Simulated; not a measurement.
Reaction (formal exchange of groups at the Al–C bond): `C=[CH][AlH][NH2]` + `CNC[SiH2]Cl` → `[NH2][AlH][CH2][SiH2]Cl` + `C=CNC`

Computed with an electronic-structure code on PBE0-D4/def2-TZVP structures; ΔE is electronic, products minus reactants. CCSD(T)/CBS adds triple-zeta CCSD(T) − MP2 to the extrapolated MP2 energy (def2 sets, frozen cores). DFT in def2-TZVPP. Each species was taken in one conformer, which may not be the lowest.

**Question.** Is it downhill or uphill in electronic energy at CCSD(T)/CBS, and by how much? (Estimate.)

**Answer.** The program gave: Downhill: ΔE = -0.71 eV.

**Question.** What do these levels give: PBE-D4, r2SCAN-D4, PBE0-D4, ωB97X-V, PBE, r2SCAN, HF/def2-TZVPP, SCS-MP2/def2-TZVPP, CCSD/def2-TZVPP, HF/def2-QZVPP, SCS-MP2/def2-QZVPP, CCSD/CBS(def2)? (Best estimate.)

**Answer.** Computed: PBE-D4 -0.84, r2SCAN-D4 -0.86, PBE0-D4 -0.83, ωB97X-V -0.74, PBE -0.84, r2SCAN -0.86, HF/def2-TZVPP -0.66, SCS-MP2/def2-TZVPP -0.70, CCSD/def2-TZVPP -0.68, HF/def2-QZVPP -0.66, SCS-MP2/def2-QZVPP -0.71, CCSD/CBS(def2) -0.70 eV.

Largest T1 diagnostic among the species: 0.012.

In def2-TZVPP, CCSD(T) changes the Hartree–Fock value by −0.03 eV (the triples alone add −0.01 eV) and MP2 changes it by −0.09 eV.

Wall-clock times of runs on species here (10 to 13 atoms): PBE-D4/def2-TZVPP single point (4 runs), 2.6 to 3.4 s each on 2 to 4 threads; PBE0-D4/def2-TZVP vibrational analysis (2 runs), 2.2 to 2.6 min each on 2 threads. They ran on Arm Neoverse V1 or Intel Xeon Platinum 8488C (where recorded). Some hosts were shared, so the times are rough. The program was a development build.
